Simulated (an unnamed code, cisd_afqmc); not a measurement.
System: C2H4F2, charge 0, singlet. C2H4F2 (1,1-difluoroethane, SMILES CC(F)F).
B3LYP-D3(BJ)/def2-TZVP minimum from the unnamed code:
```
C
F 1 1.3715
F 1 1.3715 2 106.89
H 1 1.0925 2 107.35 3 -114.92
C 1 1.5016 4 114.35 3 -122.69
H 5 1.0898 1 109.82 4 -59.96
H 5 1.0898 6 109.06 1 -120.38
H 5 1.0899 6 109.33 7 -119.49
```

Atomisation energy term by term, kcal/mol (programs: unnamed code, cisd_afqmc). Open shells are spin-unrestricted; no spin-orbit coupling. Cores are frozen in correlated methods. Rows without X2C or -DK are non-relativistic. The Monte Carlo rows (phaseless AFQMC, CISD trial, step 0.005/hartree) carry one-sigma bars that omit the constraint's bias. Outlying blocks are dropped, and bars are widened where a walk drifts. Over all cases where full CI ran beside it in this data, AFQMC minus full CI had a median of +0.1 mEh and passed +0.4 mEh in a tenth of the cases. CBS(X,Y): correlation extrapolated as X^-3, Hartree-Fock from the larger set (Q,5: extrapolated as (X+1)exp(-9√X)). A bracket is a step between two methods taken in the basis named. 'core' is core correlation in cc-pwCVTZ, 'X2C' scalar relativity in cc-pVTZ-DK, both at CCSD(T). For partners of very few electrons the exact lower level stands in for a higher one.

| term | basis | kcal/mol |
|---|---|---|
| Hartree-Fock | CBS(cc-pVQZ,cc-pV5Z) | 541.04 |
| CCSD correlation | CBS(cc-pVQZ,cc-pV5Z) | 184.57 |
| (T) | CBS(cc-pVQZ,cc-pV5Z) | 12.10 |
| CCSDT(Q) - CCSD(T) | cc-pVDZ | 0.60 |
| core correlation | cc-pwCVTZ | 2.32 |
| scalar relativity | X2C, cc-pVTZ-DK | -0.71 |
| minus zero-point energy | B3LYP-D3(BJ)/def2-TZVP, harmonic | -37.81 |
| sum: D0 |  | 702.1 |

The step beyond CCSD(T) by other levels: AFQMC/CISD in cc-pVTZ 0.67 ± 0.26 kcal/mol.
